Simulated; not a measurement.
Molecular dynamics of C₂H₈AlN

input.yaml

```yaml
crystal:
  periodic: [false, false, false]
  atoms:
    - { symbol: Al, position_ang: [-0.3136, 0.3484, -0.0318] }
    - { symbol: "N", position_ang: [1.0044, -1.4589, 0.0506] }
    - { symbol: C, position_ang: [-1.5694, -1.0435, -0.449] }
    - { symbol: H, position_ang: [-0.3056, -1.6091, -0.2602] }
    - { symbol: C, position_ang: [0.4967, 2.1425, 0.33] }
    - { symbol: H, position_ang: [1.2789, -1.8458, 0.9445] }
    - { symbol: H, position_ang: [1.7444, -1.6757, -0.6052] }
    - { symbol: H, position_ang: [-2.3482, -1.2889, 0.2736] }
    - { symbol: H, position_ang: [-1.9957, -1.1001, -1.4501] }
    - { symbol: H, position_ang: [1.3053, 2.0842, 1.0703] }
    - { symbol: H, position_ang: [0.9386, 2.5788, -0.5763] }
    - { symbol: H, position_ang: [-0.2358, 2.8682, 0.7036] }
magnetization:
  spin_polarized: true
basis:
  gaussian: { orbitals: "6-31G" }
hamiltonian:
  xc: pbe
md:
  timestep: 0.5
  n_steps: 150
  ensemble: nve
  temperature: 300.0
  initial_velocities: maxwell_boltzmann
  seed: 146693
```

Command:

```bash
$ dft run input.yaml --threads 1 --pin off --max-ram 2048MiB --backend cpu --events-out ev --progress --plain --runs-dir out
```

It starts from a rough guess of a transition structure, not a stationary point.

Output, in part (one step line in 2, the closing report, with atoms numbered from 0):

```
md step     0: t =     0.00 fs  T =   300.0 K  F+E_penalty+E_count = -10279.37474879 eV  E_kin = 0.387780 eV  conserved = -10278.98696879 eV  (28 SCF iters)
md step     2: t =     1.00 fs  T =   284.1 K  F+E_penalty+E_count = -10279.35422611 eV  E_kin = 0.367222 eV  conserved = -10278.98700427 eV  (27 SCF iters)
md step     4: t =     2.00 fs  T =   250.3 K  F+E_penalty+E_count = -10279.30994230 eV  E_kin = 0.323491 eV  conserved = -10278.98645089 eV  (27 SCF iters)
md step     6: t =     3.00 fs  T =   221.4 K  F+E_penalty+E_count = -10279.27225417 eV  E_kin = 0.286208 eV  conserved = -10278.98604653 eV  (27 SCF iters)
md step     8: t =     4.00 fs  T =   216.6 K  F+E_penalty+E_count = -10279.26591036 eV  E_kin = 0.279935 eV  conserved = -10278.98597583 eV  (27 SCF iters)
md step    10: t =     5.00 fs  T =   239.3 K  F+E_penalty+E_count = -10279.29550484 eV  E_kin = 0.309355 eV  conserved = -10278.98614975 eV  (26 SCF iters)
md step    12: t =     6.00 fs  T =   281.4 K  F+E_penalty+E_count = -10279.35015733 eV  E_kin = 0.363750 eV  conserved = -10278.98640706 eV  (27 SCF iters)
md step    14: t =     7.00 fs  T =   333.0 K  F+E_penalty+E_count = -10279.41670015 eV  E_kin = 0.430381 eV  conserved = -10278.98631954 eV  (27 SCF iters)
md step    16: t =     8.00 fs  T =   401.6 K  F+E_penalty+E_count = -10279.50495337 eV  E_kin = 0.519102 eV  conserved = -10278.98585102 eV  (27 SCF iters)
md step    18: t =     9.00 fs  T =   507.9 K  F+E_penalty+E_count = -10279.64321557 eV  E_kin = 0.656549 eV  conserved = -10278.98666706 eV  (27 SCF iters)
md step    20: t =    10.00 fs  T =   616.7 K  F+E_penalty+E_count = -10279.78720628 eV  E_kin = 0.797117 eV  conserved = -10278.99008890 eV  (40 SCF iters)
md step    22: t =    11.00 fs  T =   610.2 K  F+E_penalty+E_count = -10279.77956093 eV  E_kin = 0.788777 eV  conserved = -10278.99078352 eV  (25 SCF iters)
md step    24: t =    12.00 fs  T =   515.2 K  F+E_penalty+E_count = -10279.64972993 eV  E_kin = 0.666008 eV  conserved = -10278.98372162 eV  (25 SCF iters)
md step    26: t =    13.00 fs  T =   589.7 K  F+E_penalty+E_count = -10279.74792217 eV  E_kin = 0.762226 eV  conserved = -10278.98569619 eV  (26 SCF iters)
md step    28: t =    14.00 fs  T =   768.6 K  F+E_penalty+E_count = -10279.98501584 eV  E_kin = 0.993550 eV  conserved = -10278.99146599 eV  (26 SCF iters)
md step    30: t =    15.00 fs  T =   814.8 K  F+E_penalty+E_count = -10280.04280612 eV  E_kin = 1.053180 eV  conserved = -10278.98962575 eV  (26 SCF iters)
md step    32: t =    16.00 fs  T =   758.9 K  F+E_penalty+E_count = -10279.96759317 eV  E_kin = 0.980914 eV  conserved = -10278.98667873 eV  (27 SCF iters)
md step    34: t =    17.00 fs  T =   721.5 K  F+E_penalty+E_count = -10279.91798394 eV  E_kin = 0.932587 eV  conserved = -10278.98539739 eV  (26 SCF iters)
md step    36: t =    18.00 fs  T =   766.9 K  F+E_penalty+E_count = -10279.97640708 eV  E_kin = 0.991284 eV  conserved = -10278.98512342 eV  (26 SCF iters)
md step    38: t =    19.00 fs  T =   911.7 K  F+E_penalty+E_count = -10280.16387550 eV  E_kin = 1.178506 eV  conserved = -10278.98537000 eV  (26 SCF iters)
md step    40: t =    20.00 fs  T =  1140.1 K  F+E_penalty+E_count = -10280.46076330 eV  E_kin = 1.473638 eV  conserved = -10278.98712525 eV  (26 SCF iters)
md step    42: t =    21.00 fs  T =  1364.8 K  F+E_penalty+E_count = -10280.75552501 eV  E_kin = 1.764120 eV  conserved = -10278.99140463 eV  (26 SCF iters)
md step    44: t =    22.00 fs  T =  1418.8 K  F+E_penalty+E_count = -10280.82711637 eV  E_kin = 1.833924 eV  conserved = -10278.99319282 eV  (25 SCF iters)
md step    46: t =    23.00 fs  T =  1302.3 K  F+E_penalty+E_count = -10280.66764341 eV  E_kin = 1.683323 eV  conserved = -10278.98432021 eV  (26 SCF iters)
md step    48: t =    24.00 fs  T =  1368.8 K  F+E_penalty+E_count = -10280.75383327 eV  E_kin = 1.769360 eV  conserved = -10278.98447293 eV  (26 SCF iters)
md step    50: t =    25.00 fs  T =  1616.4 K  F+E_penalty+E_count = -10281.08231049 eV  E_kin = 2.089299 eV  conserved = -10278.99301111 eV  (26 SCF iters)
md step    52: t =    26.00 fs  T =  1698.2 K  F+E_penalty+E_count = -10281.18677582 eV  E_kin = 2.195075 eV  conserved = -10278.99170095 eV  (26 SCF iters)
md step    54: t =    27.00 fs  T =  1595.2 K  F+E_penalty+E_count = -10281.05003741 eV  E_kin = 2.061903 eV  conserved = -10278.98813487 eV  (25 SCF iters)
md step    56: t =    28.00 fs  T =  1445.5 K  F+E_penalty+E_count = -10280.85468488 eV  E_kin = 1.868427 eV  conserved = -10278.98625765 eV  (25 SCF iters)
md step    58: t =    29.00 fs  T =  1340.8 K  F+E_penalty+E_count = -10280.71857196 eV  E_kin = 1.733172 eV  conserved = -10278.98539956 eV  (25 SCF iters)
md step    60: t =    30.00 fs  T =  1325.2 K  F+E_penalty+E_count = -10280.69820061 eV  E_kin = 1.713016 eV  conserved = -10278.98518419 eV  (25 SCF iters)
md step    62: t =    31.00 fs  T =  1404.5 K  F+E_penalty+E_count = -10280.80196662 eV  E_kin = 1.815397 eV  conserved = -10278.98656926 eV  (25 SCF iters)
md step    64: t =    32.00 fs  T =  1509.1 K  F+E_penalty+E_count = -10280.94093262 eV  E_kin = 1.950661 eV  conserved = -10278.99027184 eV  (25 SCF iters)
md step    66: t =    33.00 fs  T =  1487.5 K  F+E_penalty+E_count = -10280.91569215 eV  E_kin = 1.922778 eV  conserved = -10278.99291419 eV  (25 SCF iters)
md step    68: t =    34.00 fs  T =  1291.2 K  F+E_penalty+E_count = -10280.65481164 eV  E_kin = 1.668957 eV  conserved = -10278.98585468 eV  (24 SCF iters)
md step    70: t =    35.00 fs  T =  1238.1 K  F+E_penalty+E_count = -10280.58149030 eV  E_kin = 1.600372 eV  conserved = -10278.98111862 eV  (25 SCF iters)
md step    72: t =    36.00 fs  T =  1494.5 K  F+E_penalty+E_count = -10280.92219316 eV  E_kin = 1.931761 eV  conserved = -10278.99043181 eV  (25 SCF iters)
md step    74: t =    37.00 fs  T =  1714.9 K  F+E_penalty+E_count = -10281.20886436 eV  E_kin = 2.216656 eV  conserved = -10278.99220827 eV  (25 SCF iters)
md step    76: t =    38.00 fs  T =  1753.8 K  F+E_penalty+E_count = -10281.25595465 eV  E_kin = 2.266961 eV  conserved = -10278.98899369 eV  (25 SCF iters)
md step    78: t =    39.00 fs  T =  1714.6 K  F+E_penalty+E_count = -10281.20287049 eV  E_kin = 2.216267 eV  conserved = -10278.98660370 eV  (25 SCF iters)
md step    80: t =    40.00 fs  T =  1702.5 K  F+E_penalty+E_count = -10281.18613542 eV  E_kin = 2.200641 eV  conserved = -10278.98549455 eV  (24 SCF iters)
md step    82: t =    41.00 fs  T =  1769.5 K  F+E_penalty+E_count = -10281.27283521 eV  E_kin = 2.287318 eV  conserved = -10278.98551730 eV  (25 SCF iters)
md step    84: t =    42.00 fs  T =  1916.3 K  F+E_penalty+E_count = -10281.46352360 eV  E_kin = 2.476947 eV  conserved = -10278.98657646 eV  (25 SCF iters)
md step    86: t =    43.00 fs  T =  2094.6 K  F+E_penalty+E_count = -10281.69622095 eV  E_kin = 2.707428 eV  conserved = -10278.98879247 eV  (25 SCF iters)
md step    88: t =    44.00 fs  T =  2204.4 K  F+E_penalty+E_count = -10281.84160947 eV  E_kin = 2.849363 eV  conserved = -10278.99224598 eV  (25 SCF iters)
md step    90: t =    45.00 fs  T =  2117.2 K  F+E_penalty+E_count = -10281.72952843 eV  E_kin = 2.736723 eV  conserved = -10278.99280530 eV  (25 SCF iters)
md step    92: t =    46.00 fs  T =  1882.0 K  F+E_penalty+E_count = -10281.41644455 eV  E_kin = 2.432619 eV  conserved = -10278.98382546 eV  (25 SCF iters)
md step    94: t =    47.00 fs  T =  1857.9 K  F+E_penalty+E_count = -10281.38541913 eV  E_kin = 2.401568 eV  conserved = -10278.98385092 eV  (27 SCF iters)
md step    96: t =    48.00 fs  T =  2040.3 K  F+E_penalty+E_count = -10281.63015810 eV  E_kin = 2.637255 eV  conserved = -10278.99290356 eV  (25 SCF iters)
md step    98: t =    49.00 fs  T =  2062.8 K  F+E_penalty+E_count = -10281.65830422 eV  E_kin = 2.666366 eV  conserved = -10278.99193799 eV  (25 SCF iters)
md step   100: t =    50.00 fs  T =  1890.8 K  F+E_penalty+E_count = -10281.43190674 eV  E_kin = 2.444063 eV  conserved = -10278.98784356 eV  (25 SCF iters)
md step   102: t =    51.00 fs  T =  1680.0 K  F+E_penalty+E_count = -10281.15712732 eV  E_kin = 2.171599 eV  conserved = -10278.98552846 eV  (25 SCF iters)
md step   104: t =    52.00 fs  T =  1540.3 K  F+E_penalty+E_count = -10280.97597152 eV  E_kin = 1.991054 eV  conserved = -10278.98491727 eV  (25 SCF iters)
md step   106: t =    53.00 fs  T =  1508.6 K  F+E_penalty+E_count = -10280.93522208 eV  E_kin = 1.949962 eV  conserved = -10278.98525984 eV  (25 SCF iters)
md step   108: t =    54.00 fs  T =  1571.2 K  F+E_penalty+E_count = -10281.01755971 eV  E_kin = 2.030877 eV  conserved = -10278.98668261 eV  (25 SCF iters)
md step   110: t =    55.00 fs  T =  1660.0 K  F+E_penalty+E_count = -10281.13545810 eV  E_kin = 2.145656 eV  conserved = -10278.98980188 eV  (25 SCF iters)
md step   112: t =    56.00 fs  T =  1641.4 K  F+E_penalty+E_count = -10281.11466543 eV  E_kin = 2.121737 eV  conserved = -10278.99292808 eV  (25 SCF iters)
md step   114: t =    57.00 fs  T =  1433.6 K  F+E_penalty+E_count = -10280.84099386 eV  E_kin = 1.853084 eV  conserved = -10278.98790945 eV  (25 SCF iters)
md step   116: t =    58.00 fs  T =  1281.7 K  F+E_penalty+E_count = -10280.63836183 eV  E_kin = 1.656703 eV  conserved = -10278.98165837 eV  (28 SCF iters)
md step   118: t =    59.00 fs  T =  1393.9 K  F+E_penalty+E_count = -10280.79215580 eV  E_kin = 1.801691 eV  conserved = -10278.99046455 eV  (25 SCF iters)
md step   120: t =    60.00 fs  T =  1455.6 K  F+E_penalty+E_count = -10280.87395076 eV  E_kin = 1.881513 eV  conserved = -10278.99243783 eV  (25 SCF iters)
md step   122: t =    61.00 fs  T =  1321.3 K  F+E_penalty+E_count = -10280.69613677 eV  E_kin = 1.707882 eV  conserved = -10278.98825511 eV  (25 SCF iters)
md step   124: t =    62.00 fs  T =  1132.9 K  F+E_penalty+E_count = -10280.44993632 eV  E_kin = 1.464359 eV  conserved = -10278.98557687 eV  (25 SCF iters)
md step   126: t =    63.00 fs  T =  1014.3 K  F+E_penalty+E_count = -10280.29595755 eV  E_kin = 1.311142 eV  conserved = -10278.98481557 eV  (26 SCF iters)
md step   128: t =    64.00 fs  T =  1007.4 K  F+E_penalty+E_count = -10280.28730773 eV  E_kin = 1.302164 eV  conserved = -10278.98514416 eV  (25 SCF iters)
md step   130: t =    65.00 fs  T =  1097.9 K  F+E_penalty+E_count = -10280.40551994 eV  E_kin = 1.419183 eV  conserved = -10278.98633679 eV  (25 SCF iters)
md step   132: t =    66.00 fs  T =  1227.6 K  F+E_penalty+E_count = -10280.57545535 eV  E_kin = 1.586760 eV  conserved = -10278.98869543 eV  (26 SCF iters)
md step   134: t =    67.00 fs  T =  1289.2 K  F+E_penalty+E_count = -10280.65834782 eV  E_kin = 1.666466 eV  conserved = -10278.99188169 eV  (26 SCF iters)
md step   136: t =    68.00 fs  T =  1176.9 K  F+E_penalty+E_count = -10280.51159857 eV  E_kin = 1.521198 eV  conserved = -10278.99040042 eV  (25 SCF iters)
md step   138: t =    69.00 fs  T =  1015.4 K  F+E_penalty+E_count = -10280.29500163 eV  E_kin = 1.312555 eV  conserved = -10278.98244702 eV  (25 SCF iters)
md step   140: t =    70.00 fs  T =  1098.8 K  F+E_penalty+E_count = -10280.40736833 eV  E_kin = 1.420349 eV  conserved = -10278.98701983 eV  (24 SCF iters)
md step   142: t =    71.00 fs  T =  1266.9 K  F+E_penalty+E_count = -10280.63022331 eV  E_kin = 1.637644 eV  conserved = -10278.99257942 eV  (25 SCF iters)
md step   144: t =    72.00 fs  T =  1259.0 K  F+E_penalty+E_count = -10280.61737865 eV  E_kin = 1.627426 eV  conserved = -10278.98995312 eV  (24 SCF iters)
md step   146: t =    73.00 fs  T =  1129.6 K  F+E_penalty+E_count = -10280.44703854 eV  E_kin = 1.460183 eV  conserved = -10278.98685575 eV  (25 SCF iters)
md step   148: t =    74.00 fs  T =  1007.2 K  F+E_penalty+E_count = -10280.28742990 eV  E_kin = 1.301893 eV  conserved = -10278.98553661 eV  (25 SCF iters)
md step   150: t =    75.00 fs  T =   957.2 K  F+E_penalty+E_count = -10280.22266516 eV  E_kin = 1.237298 eV  conserved = -10278.98536762 eV  (28 SCF iters)
Total energy: -10280.22270601 eV, -377.7912162605 hartree
Atom 0 at    -0.066893    -0.236408    -0.059533 Å, force    -1.454530     1.884798     0.055471 eV/Å
Atom 1 at     1.607093    -0.973010     0.267206 Å, force     0.334304     0.507150     0.412177 eV/Å
Atom 2 at    -2.055306    -0.261942    -0.514139 Å, force    -0.638424    -2.569261    -3.149382 eV/Å
Atom 3 at    -2.247520    -0.742653    -1.713397 Å, force     0.671315     1.582347     2.870006 eV/Å
Atom 4 at    -0.000798     1.744888     0.228529 Å, force     1.914720     1.339216     0.186027 eV/Å
Atom 5 at     2.219434    -0.485775    -0.421834 Å, force     0.195658    -0.525718     0.360125 eV/Å
Atom 6 at     2.040751    -0.859776     1.225032 Å, force    -0.551861    -0.479722    -1.114498 eV/Å
Atom 7 at    -2.768287    -0.922105     0.001873 Å, force     0.051943    -0.210589     0.483001 eV/Å
Atom 8 at    -2.467330     0.768323    -0.468476 Å, force     0.503547    -0.243424    -0.203640 eV/Å
Atom 9 at     0.404143     1.764032     1.279770 Å, force    -0.199156     0.186327    -0.035096 eV/Å
Atom 10 at     0.798090     2.371460    -0.303937 Å, force    -0.434834    -0.835408     0.210045 eV/Å
Atom 11 at    -0.858086     2.445065     0.218848 Å, force    -0.392681    -0.635715    -0.074234 eV/Å
Dipole moment:     0.081089     0.053691     0.067074 e Å
```

All steps were run. The conserved energy stayed within 0.55 meV per atom of its start (net change 0.13 meV per atom), so the integration is sound. The kinetic energy rose, since the run started high on the potential surface and went downhill. A run of 0.075 ps of so small a system gives no equilibrium averages. The orbitals were unrestricted but ended closed-shell. Limits of this set-up: no polarisation functions.

The planned step would form N2–H4 and break Al1–N2, C3–H4. These pairs go: N2–H4 1.35 → 4.34 Å, Al1–N2 2.24 → 1.86 Å, C3–H4 1.40 → 1.31 Å. In the last frame they stand as before the step (other bonds may differ from the relaxed reactants and products). It ends as one piece, C2H8AlN. Pairs count as bonded within 1.25 times the sum of covalent radii (0.12 Å more for H–H).

Last frame:

```xyz
12
Properties=species:S:1:pos:R:3
Al -0.067 -0.236 -0.059
N 1.607 -0.973 0.267
C -2.055 -0.262 -0.514
H -2.248 -0.743 -1.713
C -0.001 1.745 0.229
H 2.219 -0.486 -0.422
H 2.041 -0.860 1.225
H -2.768 -0.922 0.002
H -2.467 0.768 -0.469
H 0.404 1.764 1.280
H 0.798 2.372 -0.304
H -0.858 2.445 0.219
```

Run time: 7.7 min on 1 thread of Arm Neoverse V2 (shared host), peak memory 0.13 GiB.
